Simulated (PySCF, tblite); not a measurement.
Isomers of C5H10ClSi (doublet state), one GFN2-xTB conformer each. Single-point energies are computed at B3LYP/pcH-1 (PySCF, gas phase, no added dispersion term), electronic only. GFN2-xTB treats the open shell by occupation alone, and not every SCF solution was tested for stability.

Task: Rank them by B3LYP/pcH-1 energy, lowest first (kcal/mol).
A. `[CH3:1][C:2]1[CH2:3][C@H:4]([CH2:5][Cl:6])[SiH2:7]1` (doublet state) with C3–C4–C5–Cl6 67°
B. `[CH2:1][C@@H:2]1[CH2:3][C@H:4]([CH2:5][Cl:6])[SiH2:7]1` (doublet state) with H–C1–C2–C3 -164° and 29°, C3–C4–C5–Cl6 -169°, C1–C2–C3–C4 -139°, C2–C3–C4–C5 140°, C3–C4–Si7–C2 -13°, C1–C2–Si7–C4 135°
C. `[CH3:1][C@@H:2]1[CH2:3][CH2:4][Si:5]1[CH2:6][Cl:7]` (doublet state) with C4–Si5–C6–Cl7 -161°, C1–C2–C3–C4 -135°, C2–C3–C4–Si5 13°, C3–C4–Si5–C6 100°, C1–C2–Si5–C4 129°

Result: C (0.0), A (8.7), B (17.0).

GFN2-xTB itself gives, in the same order: 3.7, 0.0, 9.0. GFN2-xTB puts C[C]1C[C@H](CCl)[SiH2]1 lowest instead; measured from each level's own lowest isomer, the values differ by up to 8.7 kcal/mol (C[C]1C[C@H](CCl)[SiH2]1: 0.0 against 8.7).

Task: What happens when harmonic zero-point energies from GFN2-xTB frequencies are added?

Result: 
```csv
SMILES,ZPE (kcal/mol),electronic (kcal/mol),with ZPE (kcal/mol)
C[C@@H]1CC[Si]1CCl,86.2,0.0,0.0
C[C]1C[C@H](CCl)[SiH2]1,81.6,8.7,4.1
[CH2][C@@H]1C[C@H](CCl)[SiH2]1,81.2,17.0,12.0
```

The zero-point energies span 5.0 kcal/mol. The order is unchanged.

Wall times with 17 atoms in the input: PySCF (3 runs), 48 s to 1.9 min each. They ran on one thread of various AMD EPYC and Arm Neoverse processors. The hosts were shared with other jobs, which can slow a run.
